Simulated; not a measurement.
# A relaxation, step by step

C2H6O2Si, closed shell, PBE0-D4/def2-TZVP. Settings:

```yaml
hamiltonian: {xc: pbe0, dispersion: d4}
relax: {f_tol: 0.005, max_steps: 200}
```

Start, a step off a saddle point along its unstable mode:

| atom | x (Å) | y (Å) | z (Å) |
| --- | --- | --- | --- |
| Si1 | -0.9492 | -0.1516 | -0.8828 |
| C2 | 0.7834 | -0.3707 | 0.7024 |
| H3 | -1.2734 | -1.5301 | -0.2947 |
| H4 | -0.3395 | -0.5363 | -2.1445 |
| H5 | -2.2174 | 0.4914 | -0.7532 |
| O6 | -0.0225 | 1.3020 | -0.7433 |
| C7 | 0.4548 | 1.0619 | 0.4190 |
| O8 | 0.6010 | 1.9161 | 1.3294 |
| H9 | 0.8337 | -1.1825 | -0.0781 |
| H10 | 1.8200 | -0.1643 | 0.8680 |
| H11 | 0.3092 | -0.8357 | 1.5777 |

```json
{"step": "1", "energy less the last (meV)": "2365.9", "largest force component (eV/Å)": "4.867"}
{"step": "2", "energy less the last (meV)": "1342.9", "largest force component (eV/Å)": "2.626"}
{"step": "3", "energy less the last (meV)": "615.9", "largest force component (eV/Å)": "1.641"}
{"step": "4", "energy less the last (meV)": "287.0", "largest force component (eV/Å)": "1.328"}
{"step": "5", "energy less the last (meV)": "124.8", "largest force component (eV/Å)": "0.896"}
{"step": "6", "energy less the last (meV)": "78.6", "largest force component (eV/Å)": "0.231"}
{"step": "7", "energy less the last (meV)": "74.6", "largest force component (eV/Å)": "0.285"}
{"step": "8", "energy less the last (meV)": "65.4", "largest force component (eV/Å)": "0.207"}
{"step": "9", "energy less the last (meV)": "48.4", "largest force component (eV/Å)": "0.376"}
{"step": "10", "energy less the last (meV)": "20.7", "largest force component (eV/Å)": "0.383"}
{"step": "11", "energy less the last (meV)": "16.8", "largest force component (eV/Å)": "0.233"}
{"step": "12", "energy less the last (meV)": "15.8", "largest force component (eV/Å)": "0.413"}
{"step": "13", "energy less the last (meV)": "11.3", "largest force component (eV/Å)": "0.300"}
{"step": "14", "energy less the last (meV)": "3.5", "largest force component (eV/Å)": "0.176"}
{"step": "15", "energy less the last (meV)": "1.0", "largest force component (eV/Å)": "0.048"}
{"step": "16", "energy less the last (meV)": "0.7", "largest force component (eV/Å)": "0.030"}
{"step": "17", "energy less the last (meV)": "0.6", "largest force component (eV/Å)": "0.016"}
{"step": "18", "energy less the last (meV)": "0.4", "largest force component (eV/Å)": "0.026"}
{"step": "19 (rejected trial)", "energy less the last (meV)": "0.4", "largest force component (eV/Å)": "0.102"}
{"step": "20", "energy less the last (meV)": "0.2", "largest force component (eV/Å)": "0.023"}
{"step": "21", "energy less the last (meV)": "0.1", "largest force component (eV/Å)": "0.027"}
{"step": "22", "energy less the last (meV)": "0.0", "largest force component (eV/Å)": "0.020"}
{"step": "23", "energy less the last (meV)": "0.0", "largest force component (eV/Å)": "0.009"}
{"step": "24", "energy less the last (meV)": "0.0", "largest force component (eV/Å)": "0.015"}
{"step": "25", "energy less the last (meV)": "0.0", "largest force component (eV/Å)": "0.009"}
{"step": "26 (rejected trial)", "energy less the last (meV)": "0.0", "largest force component (eV/Å)": "0.019"}
{"step": "27", "energy less the last (meV)": "0.0", "largest force component (eV/Å)": "0.001"}
```

Step 2, positions (Å) and forces (eV/Å):

```tsv
atom	x	y	z	Fx	Fy	Fz
Si1	-1.006	-0.156	-0.980	-0.899	0.241	-1.459
C2	0.876	-0.379	0.762	0.723	-0.526	0.059
H3	-1.301	-1.442	-0.239	0.460	0.626	0.192
H4	-0.466	-0.585	-2.285	-0.181	-0.084	-0.159
H5	-2.313	0.503	-0.924	-0.382	0.068	-0.380
O6	-0.041	1.270	-0.697	-1.271	-1.192	-0.379
C7	0.407	1.041	0.502	2.008	1.424	2.626
O8	0.628	1.894	1.342	-0.632	-0.917	-1.121
H9	0.882	-1.108	-0.077	-0.116	0.495	0.291
H10	1.928	-0.195	0.967	0.222	-0.247	0.314
H11	0.404	-0.843	1.627	0.069	0.113	0.016
```

Step 18, positions (Å) and forces (eV/Å):

| atom | x | y | z | Fx | Fy | Fz |
| --- | --- | --- | --- | --- | --- | --- |
| Si1 | -1.338 | -0.149 | -1.023 | -0.013 | -0.019 | -0.014 |
| C2 | 1.169 | -0.356 | 0.784 | -0.005 | 0.004 | 0.002 |
| H3 | -1.771 | -1.258 | -0.136 | -0.004 | 0.004 | 0.000 |
| H4 | -0.425 | -0.687 | -2.064 | -0.005 | 0.005 | 0.002 |
| H5 | -2.506 | 0.511 | -1.643 | 0.010 | -0.003 | 0.005 |
| O6 | -0.573 | 1.035 | -0.143 | 0.012 | 0.002 | 0.007 |
| C7 | 0.539 | 0.998 | 0.629 | -0.012 | 0.026 | -0.020 |
| O8 | 0.948 | 1.997 | 1.135 | 0.009 | -0.010 | 0.013 |
| H9 | 1.426 | -0.773 | -0.193 | 0.005 | -0.003 | -0.007 |
| H10 | 2.066 | -0.274 | 1.392 | 0.005 | 0.004 | 0.006 |
| H11 | 0.466 | -1.044 | 1.261 | -0.002 | -0.011 | 0.005 |

Step 20, positions (Å) and forces (eV/Å):

| atom | x | y | z | Fx | Fy | Fz |
| --- | --- | --- | --- | --- | --- | --- |
| Si1 | -1.340 | -0.150 | -1.021 | -0.006 | 0.000 | -0.002 |
| C2 | 1.172 | -0.355 | 0.781 | -0.002 | -0.004 | 0.004 |
| H3 | -1.783 | -1.250 | -0.128 | 0.000 | 0.002 | -0.002 |
| H4 | -0.427 | -0.699 | -2.057 | -0.003 | 0.001 | 0.004 |
| H5 | -2.502 | 0.513 | -1.648 | 0.003 | -0.002 | 0.001 |
| O6 | -0.571 | 1.036 | -0.146 | 0.012 | -0.011 | 0.006 |
| C7 | 0.538 | 0.998 | 0.630 | -0.013 | 0.019 | -0.023 |
| O8 | 0.943 | 1.996 | 1.141 | 0.005 | -0.003 | 0.011 |
| H9 | 1.440 | -0.763 | -0.197 | 0.002 | -0.001 | -0.002 |
| H10 | 2.063 | -0.274 | 1.398 | 0.001 | 0.003 | 0.002 |
| H11 | 0.468 | -1.050 | 1.247 | 0.000 | -0.005 | 0.000 |

Last step (27):

```xyz
11
angstrom
Si -1.3475 -0.1523 -1.0131
C 1.1821 -0.3520 0.7684
H -1.8238 -1.2221 -0.0999
H -0.4347 -0.7440 -2.0241
H -2.4876 0.5204 -1.6690
O -0.5657 1.0364 -0.1535
C 0.5349 0.9967 0.6337
O 0.9272 1.9902 1.1640
H 1.4861 -0.7272 -0.2126
H 2.0532 -0.2749 1.4138
H 0.4758 -1.0709 1.1923
```

Hardware: 4 CPU threads of an Arm Neoverse V1, shared host. Wall time about 93 s.
